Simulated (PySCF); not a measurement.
Isomers of C4H12BN, mass 85.106 u with the commonest isotopes. Method: PBE0-D3(BJ)/def2-SVP geometry optimisation, gas phase in PySCF 2.14.0. One conformer each, none proved a minimum here; rigid rotors.

**Question.** Order these by rotational constant B, smallest first.
A. `[BH3-:1][NH2+:2][CH:3]1[CH2:4][CH2:5][CH2:6]1` with B1–N2–C3–C4 -65°, N2–C3–C4–C5 -143°, C3–C4–C5–C6 19°, C4–C5–C6–C3 -19°, N2–C3–C6–C5 141°
B. `[BH3-:1][N@H+:2]([CH3:3])[CH2:4][CH:5]=[CH2:6]` with B1–N2–C4–C5 -170°, N2–C4–C5–C6 110°
C. `[BH3-:1][N@@H+:2]([CH3:3])[CH:4]1[CH2:5][CH2:6]1` with B1–N2–C4–C5 157°

**Answer.** B (1981 MHz), A (2236 MHz), C (2694 MHz).

**Question.** Order these by rotational constant C, largest first.
A. `[BH3-:1][NH2+:2][CH:3]1[CH2:4][CH2:5][CH2:6]1` with B1–N2–C3–C4 -65°, N2–C3–C4–C5 -143°, C3–C4–C5–C6 19°, C4–C5–C6–C3 -19°, N2–C3–C6–C5 141°
B. `[BH3-:1][N@@H+:2]([CH3:3])[CH:4]1[CH2:5][CH2:6]1` with B1–N2–C4–C5 157°
C. `[BH3-:1][N@H+:2]([CH3:3])[CH2:4][CH:5]=[CH2:6]` with B1–N2–C4–C5 -170°, N2–C4–C5–C6 110°

**Answer.** B (2044 MHz), A (1913 MHz), C (1689 MHz).

**Question.** Order these by rotational constant A, smallest first.
A. `[BH3-:1][N@H+:2]([CH3:3])[CH2:4][CH:5]=[CH2:6]` with B1–N2–C4–C5 -170°, N2–C4–C5–C6 110°
B. `[BH3-:1][N@@H+:2]([CH3:3])[CH:4]1[CH2:5][CH2:6]1` with B1–N2–C4–C5 157°
C. `[BH3-:1][NH2+:2][CH:3]1[CH2:4][CH2:5][CH2:6]1` with B1–N2–C3–C4 -65°, N2–C3–C4–C5 -143°, C3–C4–C5–C6 19°, C4–C5–C6–C3 -19°, N2–C3–C6–C5 141°

**Answer.** B (5728 MHz), A (6664 MHz), C (7846 MHz).

```tsv
SMILES	point group	Ia (u·Å²)	Ib (u·Å²)	Ic (u·Å²)	κ	μa (D)	μb (D)	μc (D)
[BH3-][N@H+](C)CC=C	C1	75.84	255.14	299.26	-0.88	4.38	3.34	0.53
[BH3-][N@@H+](C)C1CC1	C1	88.23	187.62	247.22	-0.65	3.39	4.15	0.91
[BH3-][NH2+]C1CCC1	C1	64.41	226.02	264.18	-0.89	4.63	3.06	0.96
```

Time and hardware: 3 timed runs behind this (PBE0-D3(BJ)/def2-SVP geometry optimisation; inputs of 18 atoms) took 32 to 99 s of wall time each, on one thread (processor not recorded).
